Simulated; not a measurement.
Values are calculated unless marked as measured or tabulated.
Species: the germanium ion Ge2+. Configuration: [Ar] 3d10 4s2.

Code: a radial shooting solver on a logarithmic mesh with Libxc functionals. Model: Dirac Kohn-Sham, PBE, spin-unpolarised, spherical densities, finite nucleus; Fermi nuclear charge, rms radius 4.0742 fm.

Energy parts (eV):
total: -57091.628
kinetic: 58302.208
electron-nucleus: -137190.364
Hartree: 23948.845
exchange-correlation: -2152.316

Orbitals (lengths in bohr, moments of r in powers of bohr):
| orbital | occ. | eigenvalue (eV) | <1/r> | <r^4> | small-component weight |
|---|---|---|---|---|---|
| 1s1/2 | 2 | -10977.98 | 32.38 | 0.00002275 | 1.34e-02 |
| 2s1/2 | 2 | -1391.215 | 7.150 | 0.004689 | 2.59e-03 |
| 2p1/2 | 2 | -1239.682 | 7.111 | 0.003293 | 2.58e-03 |
| 2p3/2 | 4 | -1207.805 | 6.917 | 0.003516 | 2.53e-03 |
| 3s1/2 | 2 | -188.3845 | 2.292 | 0.3261 | 5.95e-04 |
| 3p1/2 | 2 | -138.4206 | 2.165 | 0.4037 | 5.44e-04 |
| 3p3/2 | 4 | -134.1442 | 2.118 | 0.4313 | 5.30e-04 |
| 3d3/2 | 4 | -49.5387 | 1.794 | 1.106 | 4.02e-04 |
| 3d5/2 | 6 | -48.9511 | 1.781 | 1.139 | 3.97e-04 |
| 4s1/2 | 2 | -29.2462 | 0.6753 | 28.82 | 7.90e-05 |

The highest occupied level is 4s1/2 at -29.246 eV. The electron density at the nucleus is 3.173e+04 e/bohr^3. For comparison, the ionisation energy in NIST's Atomic Spectra Database is 34.058 eV (measured). In exact Kohn-Sham theory the highest level is minus the ionisation energy, but local and semilocal functionals leave it too shallow, through self-interaction and a potential that decays too fast; potentials with the right tail come closer. The density falls to 0.001 e/bohr^3 at r = 3.41 bohr. Summed over all electrons, <r^2> = 19.63 bohr^2, which gives a Langevin (diamagnetic) susceptibility term of -15.5 x 10^-6 cm^3/mol.

Time and hardware: the calculation behind this took 0.08 s of wall time on one thread (processor not recorded).
